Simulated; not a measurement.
Reactions of CH$_{4}$ClInSe, SMILES `C[Se][InH][Cl]`.

Program: an electronic-structure code. Geometries: PBE0-D4/def2-TZVP. ΔE: electronic, gas phase. CCSD(T)/CBS adds triple-zeta CCSD(T) − MP2 to the extrapolated MP2 energy (def2 sets, frozen cores). This one scheme is used for every species. Functionals use def2-TZVPP. Triplets are unrestricted, without spin–orbit coupling. def2 core potentials past Kr. For As, Ge, In, Se outer-core shells are correlated without core-valence functions, which leaves a few kJ/mol of doubt a bond. Scalar relativity is left out up to krypton. One conformer a species, not always the lowest.

```json
{"reaction": "`C[Se][InH][Cl]` + `[AsH3]` → `C[Se][AsH2]` + `[Cl][InH2]`", "PBE0-D4 (kcal/mol)": "18.0", "ωB97M-V (kcal/mol)": "18.0", "ωB97X-V (kcal/mol)": "18.1"}
{"reaction": "`C[Se][InH][Cl]` + `[SiH3][SeH]` → `C[Se][Se][SiH3]` + `[Cl][InH2]`", "PBE0-D4 (kcal/mol)": "21.4", "ωB97M-V (kcal/mol)": "21.6", "ωB97X-V (kcal/mol)": "21.9"}
{"reaction": "`C[Se][InH][Cl]` + `CO[SiH](Cl)OC` → `CO[Si](Cl)(OC)[Se]C` + `[Cl][InH2]`", "PBE0-D4 (kcal/mol)": "9.3", "ωB97M-V (kcal/mol)": "9.0", "ωB97X-V (kcal/mol)": "9.2"}
{"reaction": "`C[Se][InH][Cl]` + HCl → `[Cl][InH][Cl]` + `C[SeH]`", "PBE0-D4 (kcal/mol)": "-0.3", "ωB97M-V (kcal/mol)": "-1.6", "ωB97X-V (kcal/mol)": "-2.2"}
{"reaction": "`C[Se][InH][Cl]` + H–F → `[F][InH][Cl]` + `C[SeH]`", "PBE0-D4 (kcal/mol)": "14.1", "ωB97M-V (kcal/mol)": "11.3", "ωB97X-V (kcal/mol)": "9.9"}
{"reaction": "`C[Se][InH][Cl]` + GeH₄ → `[Cl][InH][GeH3]` + `C[SeH]`", "PBE0-D4 (kcal/mol)": "13.1", "ωB97M-V (kcal/mol)": "13.2", "ωB97X-V (kcal/mol)": "13.5"}
{"reaction": "`C[Se][InH][Cl]` + `N=C=O` → `O=C=[N][InH][Cl]` + `C[SeH]`", "PBE0-D4 (kcal/mol)": "13.2", "ωB97M-V (kcal/mol)": "11.3", "ωB97X-V (kcal/mol)": "10.3"}
{"reaction": "`C[Se][InH][Cl]` + H₂ → `C[Se][InH2]` + HCl", "PBE0-D4 (kcal/mol)": "25.5", "ωB97M-V (kcal/mol)": "25.6", "ωB97X-V (kcal/mol)": "25.7"}
{"reaction": "`C[Se][InH][Cl]` + `[BH2][GeH2][OH]` → `[BH2][GeH2][O]C` + `[Cl][InH][SeH]`", "PBE0-D4 (kcal/mol)": "10.9", "ωB97M-V (kcal/mol)": "10.4", "ωB97X-V (kcal/mol)": "9.7"}
{"reaction": "`C[Se][InH][Cl]` → `[CH2]` (triplet) + `[Cl][InH][SeH]`", "PBE0-D4 (kcal/mol)": "101.8", "ωB97M-V (kcal/mol)": "102.7", "ωB97X-V (kcal/mol)": "104.6"}
```

(1) Give the CCSD(T)/CBS values in the same order. (An estimate is asked.)

Largest T1 diagnostic: 0.018, for `N=C=O`.

Results:

(1) The program gave: 20.3, 23.7, 11.2, 0.2, 14.1, 14.3, 11.5, 27.0, 11.7, 102.9 kcal/mol.

Wall-clock times of runs on species here (2 to 17 atoms): PBE0-D4/def2-TZVPP single point (23 runs), 0.05 to 19 s each on 2 to 4 threads, plus one NVIDIA H100 GPU for 2 of the runs; wB97X-V/def2-TZVPP single point (23 runs), 0.15 to 29 s each on 2 to 4 threads, plus one NVIDIA H100 GPU for 2 of the runs; PBE0-D4/def2-TZVP relaxation (23 runs), 0.15 s to 6.5 min each on 2 to 4 threads, plus one NVIDIA H100 GPU for 2 of the runs; PBE0-D4/def2-TZVP vibrational analysis (20 runs), 0.15 s to 7.5 min each on 2 to 4 threads. They ran on various AMD EPYC, Arm Neoverse and Intel Xeon processors (where recorded). Some hosts and some GPUs were shared, and the program was a development build.
